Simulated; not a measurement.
Reactions of C2H6SZn (`CS[CH2][ZnH]`).

Gas-phase electronic energies from the program, PBE0-D4/def2-TZVP geometries. CBS: MP2 limit from def2 TZ/QZ plus the TZ coupled-cluster correction, frozen cores. This one scheme is used for every species, atoms too. DFT in def2-TZVPP. No spin–orbit coupling; open shells (•) take unrestricted orbitals. Spin–orbit coupling would lower the free atoms: a little for C, S. Scalar relativity is left out up to krypton. Each species was taken in one conformer, which may not be the lowest.

```
                                                   reaction  revPBE-D4 (kJ/mol)  r2SCAN-D4 (kJ/mol)  B97M-V (kJ/mol)  LDA (SPW92) (kJ/mol)  CCSD(T)/CBS(def2) (kJ/mol)
           `CS[CH2][ZnH]` → `[CH2]` (triplet) + `C[S][ZnH]`                 330                 306              327                   409                         328
         `CS[CH2][ZnH]` → `[CH2]` (triplet) + `S[CH2][ZnH]`                 431                 412              434                   506                         433
              `CS[CH2][ZnH]` → 2 C• + 6 H• + S• + Zn (atom)                3151                3191             3177                  3625                        3162
     `CS[CH2][ZnH]` + silanol → `[SiH3]O[CH2][ZnH]` + CH₃SH                  67                  69               65                    68                          70
          `CS[CH2][ZnH]` + `N=CO` → `O/C=[N]/[ZnH]` + `CSC`                 -43                 -48              -48                   -43                         -46
   `CS[CH2][ZnH]` + `C[SiH2]N` → `C[SiH2][NH][ZnH]` + `CSC`                 -54                 -59              -59                   -52                         -60
                   `CS[CH2][ZnH]` + H₂S → `CSCS` + `[ZnH2]`                  24                  31               23                    28                          35
`CS[CH2][ZnH]` + `CBN[SiH3]` → `CBN[SiH2]C` + `S[CH2][ZnH]`                 -45                 -51              -52                   -49                         -50
               `CS[CH2][ZnH]` + CH₃OH → `C[O][ZnH]` + `CSC`                 -54                 -61              -63                   -53                         -59
                `CS[CH2][ZnH]` + NH₃ → `[NH2][ZnH]` + `CSC`                 -30                 -37              -36                   -36                         -37
```

Largest T1 diagnostic: 0.017, for Zn (atom).

Wall times of runs on species here (3 to 15 atoms): revPBE-D4/def2-TZVPP single point (21 runs), 0.15 to 3.5 s each; PBE-D4/def2-TZVPP single point (21 runs), 0.2 to 4.3 s each; r2SCAN-D4/def2-TZVPP single point (21 runs), 0.45 to 9 s each; B97M-V/def2-TZVPP single point (21 runs), 0.55 to 16 s each; PBE0-D4/def2-TZVP relaxation (21 runs), 0.6 to 87 s each; PBE0-D4/def2-TZVP vibrational analysis (21 runs), 1.9 s to 3.7 min each. They ran on 2 to 4 threads of various AMD EPYC, Arm Neoverse and Intel Xeon processors (where recorded). Some hosts were shared, and the program was a development build.
